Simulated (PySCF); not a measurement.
CH$_{4}$N, charge -1, singlet, at a GFN2-xTB geometry (a state made from the parent by changing its charge) (in this run its highest filled SCF level lies above zero, so its values depend strongly on the basis, on diffuse functions most of all), atoms displaced at random by about 0.08 Å a coordinate; PySCF with DF-TPSS/6-31G, gradient.

The PySCF input:
```python
from pyscf import gto, scf, dft

mol = gto.M(
    atom='''
C    -0.465112    0.266440    0.165384
N     0.801952   -0.374349   -0.245124
H    -0.802058    0.302272    1.232255
H    -1.214656   -0.611174   -0.230844
H    -0.920035    1.134617   -0.227472
H     1.211572    0.280894    0.140815
''',
    basis='6-31g',
    charge=-1,
    spin=0,
    verbose=4,
)

mf = dft.RKS(mol)
mf.xc = 'tpss'
mf = mf.density_fit(auxbasis='def2-universal-jkfit')
mf.kernel()
g = mf.nuc_grad_method()
g.auxbasis_response = False
grad = g.kernel()
```

The log (banner, timings and long lists left out):

```
PySCF version 2.14.0

[INPUT] verbose = 4
[INPUT] num. atoms = 6
[INPUT] num. electrons = 18
[INPUT] charge = -1
[INPUT] spin (= nelec alpha-beta = 2S) = 0
[INPUT] symmetry False subgroup None
[INPUT] Mole.unit = angstrom
[INPUT] Symbol           X                Y                Z      unit          X                Y                Z       unit  Magmom
[INPUT]  1 C     -0.465112000000   0.266440000000   0.165384000000 AA   -0.878934297249   0.503498628629   0.312530465385 Bohr   0.0
[INPUT]  2 N      0.801952000000  -0.374349000000  -0.245124000000 AA    1.515469645047  -0.707417085005  -0.463217226558 Bohr   0.0
[INPUT]  3 H     -0.802058000000   0.302272000000   1.232255000000 AA   -1.515669956016   0.571211295125   2.328624465626 Bohr   0.0
[INPUT]  4 H     -1.214656000000  -0.611174000000  -0.230844000000 AA   -2.295367175560  -1.154951474455  -0.436231937499 Bohr   0.0
[INPUT]  5 H     -0.920035000000   1.134617000000  -0.227472000000 AA   -1.738614175014   2.144115386276  -0.429859781007 Bohr   0.0
[INPUT]  6 H      1.211572000000   0.280894000000   0.140815000000 AA    2.289539260192   0.530812730034   0.266101784231 Bohr   0.0

nuclear repulsion = 36.3013780960162
number of shells = 18
number of NR pGTOs = 60
number of NR cGTOs = 26
basis = 6-31g
ecp = {}

******** <class 'pyscf.df.df_jk.DFRKS'> ********
method = DFRKS
initial guess = minao
damping factor = 0
level_shift factor = 0
DIIS = <class 'pyscf.scf.diis.CDIIS'>
diis_start_cycle = 1
diis_space = 8
diis_damp = 0
SCF conv_tol = 1e-09
SCF conv_tol_grad = None
SCF max_cycles = 50
direct_scf = False
XC library pyscf.dft.libxc version 7.1.2
    S. Lehtola, C. Steigemann, M. J. T. Oliveira, and M. A. L. Marques,  SoftwareX 7, 1–5 (2018)
XC functionals = tpss
    J. Tao, J. P. Perdew, V. N. Staroverov, and G. E. Scuseria,  Phys. Rev. Lett. 91, 146401 (2003)
    J. P. Perdew, J. Tao, V. N. Staroverov, and G. E. Scuseria,  J. Chem. Phys. 120, 6898 (2004)
    J. Tao, J. P. Perdew, V. N. Staroverov, and G. E. Scuseria,  Phys. Rev. Lett. 91, 146401 (2003)
    J. P. Perdew, J. Tao, V. N. Staroverov, and G. E. Scuseria,  J. Chem. Phys. 120, 6898 (2004)
radial grids:
    Treutler-Ahlrichs [JCP 102, 346 (1995); DOI:10.1063/1.469408] (M4) radial grids

becke partition: Becke, JCP 88, 2547 (1988); DOI:10.1063/1.454033
pruning grids: <function nwchem_prune>
grids dens level: 3
symmetrized grids: False
atomic radii adjust function: <function treutler_atomic_radii_adjust>
small_rho_cutoff = 0
Set gradient conv threshold to 3.16228e-05
Initial guess from minao.
tot grids = 67256
init E= -95.1332684213047
  HOMO = -0.25200445592567  LUMO = 0.0284055263919216  gap/eV = 7.63034
cycle= 1 E= -94.9133160439816  delta_E= 0.22  |g|= 0.793  |ddm|= 2.13
  HOMO = 0.329269304438763  LUMO = 0.343449999249299  gap/eV = 0.38588
cycle= 2 E= -93.0118102652361  delta_E=  1.9  |g|= 2.17  |ddm|= 19.8
  HOMO = 0.131443588543996  LUMO = 0.335185603692183  gap/eV = 5.54410
cycle= 3 E= -95.0437967605899  delta_E= -2.03  |g|= 0.351  |ddm|= 19.7
  HOMO = 0.140309897277331  LUMO = 0.296906730986514  gap/eV = 4.26122
cycle= 4 E= -95.0699253170677  delta_E= -0.0261  |g|= 0.205  |ddm|= 0.687
  HOMO = 0.162385010270774  LUMO = 0.30407770339748  gap/eV = 3.85565
cycle= 5 E= -95.0818449324565  delta_E= -0.0119  |g|= 0.0252  |ddm|= 0.333
  HOMO = 0.160583655825906  LUMO = 0.30775161343629  gap/eV = 4.00464
cycle= 6 E= -95.082110855372  delta_E= -0.000266  |g|= 0.00255  |ddm|= 0.0882
  HOMO = 0.160636871112495  LUMO = 0.307480836401885  gap/eV = 3.99583
cycle= 7 E= -95.082113873224  delta_E= -3.02e-06  |g|= 0.000321  |ddm|= 0.0101
  HOMO = 0.160586642803676  LUMO = 0.307459393007806  gap/eV = 3.99661
cycle= 8 E= -95.0821139159717  delta_E= -4.27e-08  |g|= 5e-05  |ddm|= 0.000852
  HOMO = 0.160581992099298  LUMO = 0.307453180815893  gap/eV = 3.99657
cycle= 9 E= -95.0821139170976  delta_E= -1.13e-09  |g|= 6.83e-06  |ddm|= 0.000176
  HOMO = 0.160581881111012  LUMO = 0.30745338061615  gap/eV = 3.99658
cycle= 10 E= -95.0821139171164  delta_E= -1.88e-11  |g|= 5.47e-07  |ddm|= 1.93e-05
  HOMO = 0.160581842857063  LUMO = 0.307453321904565  gap/eV = 3.99658
Extra cycle  E= -95.0821139171164  delta_E=    0  |g|= 4.09e-07  |ddm|= 2.67e-06
converged SCF energy = -95.0821139171164

******** <class 'pyscf.df.grad.rks.Gradients'> for <class 'pyscf.df.df_jk.DFRKS'> ********
unit = Eh/Bohr
grid_response = False
--------------- DFRKS gradients ---------------
         x                y                z
0 C     0.0471960656     0.1241071648     0.0226834228
1 N     0.1205698492     0.1374926280     0.0871533509
2 H    -0.0051199588    -0.0030095694    -0.0212497017
3 H    -0.0030542243    -0.0348674955    -0.0142850599
4 H     0.0086545144    -0.0486042087     0.0266008661
5 H    -0.1679572663    -0.1742310886    -0.1005708401
----------------------------------------------
```
